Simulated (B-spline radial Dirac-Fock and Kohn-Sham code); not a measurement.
# Binding energies of Ac³⁸⁺

System: Ac³⁸⁺ in the configuration [Kr] 4d10 4f5; nuclear rms radius 5.6697 fm (A = 227).

Calculated with a radial atomic solver, using ΔSCF Dirac-Fock with Breit, self-energy and vacuum polarisation, finite nucleus, configuration average. Electron correlation is not included. Energies are counted from the vacuum level.

All terms are in eV, carry their sign (relaxation lowers the binding energy) and add up to the binding energy; ⟨r⟩ is the mean radius of the orbital in the initial state.

```csv
subshell,−ε (Koopmans),relaxation,Breit,self-energy,vacuum polarisation,binding energy,⟨r⟩ (bohr)
K,109000.3,-77.32,-427.99,-298.84,71.19,108267.4,0.014
L1,21488.5,-37.26,-52.93,-47.79,10.90,21361.4,0.059
L2,20724.2,-42.71,-87.10,-3.46,1.12,20592.1,0.048
L3,17469.9,-37.39,-48.16,-4.33,-0.33,17379.7,0.058
M1,6526.5,-13.70,-10.91,-11.34,2.56,6493.1,0.154
M2,6182.8,-14.95,-18.00,-1.13,0.29,6149.0,0.145
M3,5424.2,-12.74,-9.52,-1.18,-0.10,5400.7,0.162
M4,4881.0,-15.55,-8.15,0.70,-0.11,4857.9,0.140
M5,4725.7,-14.75,-5.53,0.30,-0.10,4705.7,0.145
N1,2637.7,-2.65,-3.10,-3.30,0.75,2629.4,0.324
N2,2482.1,-2.79,-4.99,-0.32,0.09,2474.1,0.322
N3,2262.4,-2.22,-2.53,-0.34,-0.03,2257.3,0.350
N4,2012.2,-2.48,-2.00,0.19,-0.03,2007.9,0.342
N5,1969.0,-2.27,-1.28,0.08,-0.03,1965.5,0.350
"N6,7",1666.5,-2.76,-0.28,0.14,-0.02,1663.6,0.328
```

For the deepest level, K (1s), the Breit terms make up -0.395 % of the binding energy, QED -0.210 % and orbital relaxation -0.071 %.

Spin-orbit splittings: 2p 3212.4 eV, 3p 748.3 eV, 3d 152.2 eV, 4p 216.8 eV, 4d 42.40 eV.

Going to the tabulated ground configuration of the next ion removes an electron from N6,7 (4f), computed at 1663.6 eV. NIST lists 1680 ± 80 eV as the ionisation energy of this species (theoretical), +16.40 eV from the computed value, within the stated uncertainty.
